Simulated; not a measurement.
Dipole-allowed excitations along the series with 80 electrons in [Hg]. Calculated with a radial shooting solver on a logarithmic mesh with Libxc functionals: scalar-relativistic Kohn-Sham, LDA (Slater exchange, VWN5 correlation), spin-unpolarised, spherical densities, finite nucleus; Fermi nuclear charge, rms radius of each element as measured or else 0.836 A^(1/3) + 0.57 fm. Time-dependent linear response with the Hartree and adiabatic LDA kernel, continuum included through the Sternheimer equations, no spin-orbit coupling, so fine structure and intercombination lines are absent. Lines are the poles of the dipole polarisability below minus the highest occupied eigenvalue, found on a grid refined at the orbital gaps; the lowest seven at most are given, and weak or close lines can be missed. The first line takes the name of the lowest orbital gap if no other gap lies below it; otherwise a line is named after a gap within 0.6 % of it, if that gap stands alone.

species  -e(HOMO) (eV)  lowest orbital gap (eV)  first line (eV)     f  strongest line (eV)  its f  static alpha (bohr^3)
Bi3+            40.461             6s-6p 12.479   14.242 (6s-6p)  1.55            the first   1.55                  9.387
Po4+            54.352             6s-6p 14.605   16.615 (6s-6p)  1.62            the first   1.62                  7.148
At5+            69.460             6s-6p 16.771   19.003 (6s-6p)  1.67  66.777 (unassigned)   2.13                  5.630

Time and hardware: 3 timed runs behind this took 6.8 to 9.2 s of wall time each, on one thread (processor not recorded).
